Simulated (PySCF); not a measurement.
Isomers of C2H7NOSi side by side.

PySCF, CAM-B3LYP/def2-SVPD, density fitting, gas phase; each molecule at its own PBE0-D3(BJ)/def2-SVP geometry, one conformer. Singlet excitations by full TDDFT with frozen cores, triplets by Tamm–Dancoff TDDFT and ionisation energies by ΔSCF, from the lowest of the holes tried. 

Torsions of the conformers computed, which needn't be the lowest (atom-mapped SMILES):
- `[CH2:1]=[N:2][SiH2:3][O:4][CH3:5]`: C1–N2–Si3–O4 126°, N2–Si3–O4–C5 58°
- `[CH2:1]=[CH:2][O:3][SiH2:4][NH2:5]`: C1–C2–O3–Si4 6°, C2–O3–Si4–N5 -67°, H–N5–Si4–O3 80°, H–N5–Si4–O3 -70°
- `[CH3:1][O:2]/[CH:3]=[N:4]/[SiH3:5]`: C1–O2–C3–N4 0°
- `[CH3:1]/[CH:2]=[N:3]/[SiH2:4][OH:5]`: C2–N3–Si4–O5 120°, H–O5–Si4–N3 52°
- `[CH3:1][O:2]/[CH:3]=[N:4]\[SiH3:5]`: C1–O2–C3–N4 0°
- `[CH3:1]/[CH:2]=[N:3]\[SiH2:4][OH:5]`: C2–N3–Si4–O5 -137°, H–O5–Si4–N3 -40°

Reference: `C=N[SiH2]OC`, with HOMO energy -8.62 eV, LUMO energy 0.11 eV, lowest singlet excitation 4.06 eV, lowest triplet excitation 3.45 eV, mean polarisability 62.9 au, dipole moment 1.12 D and vertical ionisation energy 9.47 eV.

Changes against it:

```csv
molecule,Δ electronic energy (kcal/mol),Δ HOMO energy (eV),Δ LUMO energy (eV),Δ lowest singlet excitation (eV),Δ lowest triplet excitation (eV),Δ mean polarisability (au),Δ dipole moment (D),Δ vertical ionisation energy (eV)
C/C=N/[SiH2]O,-19.6,+0.03,+0.28,+0.34,+0.39,+1.6,+0.91,-0.16
CO/C=N\[SiH3],+17.0,+0.01,+0.83,+0.95,+1.13,+2.6,+0.49,-0.13
C/C=N\[SiH2]O,-17.7,+0.19,+0.26,+0.16,+0.23,+1.1,+1.48,-0.30
```

Rows whose labels were lost:

```json
{"row": "P", "Δ electronic energy (kcal/mol)": "-16.5", "Δ HOMO energy (eV)": "+0.41", "Δ LUMO energy (eV)": "+0.90", "Δ lowest singlet excitation (eV)": "+2.38", "Δ lowest triplet excitation (eV)": "+0.82", "Δ mean polarisability (au)": "-0.3", "Δ dipole moment (D)": "+0.29", "Δ vertical ionisation energy (eV)": "-0.36"}
{"row": "Q", "Δ electronic energy (kcal/mol)": "+11.8", "Δ HOMO energy (eV)": "-0.40", "Δ LUMO energy (eV)": "+0.98", "Δ lowest singlet excitation (eV)": "+1.46", "Δ lowest triplet excitation (eV)": "+1.57", "Δ mean polarisability (au)": "+3.2", "Δ dipole moment (D)": "-0.22", "Δ vertical ionisation energy (eV)": "+0.27"}
```

Task: Which row belongs to which of `C=CO[SiH2]N` and `CO/C=N/[SiH3]`?

Result: P = `C=CO[SiH2]N` and Q = `CO/C=N/[SiH3]`. P and Q are told apart most clearly by the electronic energy (-16.5 against +11.8 kcal/mol).

Timing: 6 timed runs behind this (TDDFT CAM-B3LYP/def2-SVPD; inputs of 12 atoms) took 33 s to 2.3 min of wall time each (median 63 s), on one thread (processor not recorded).
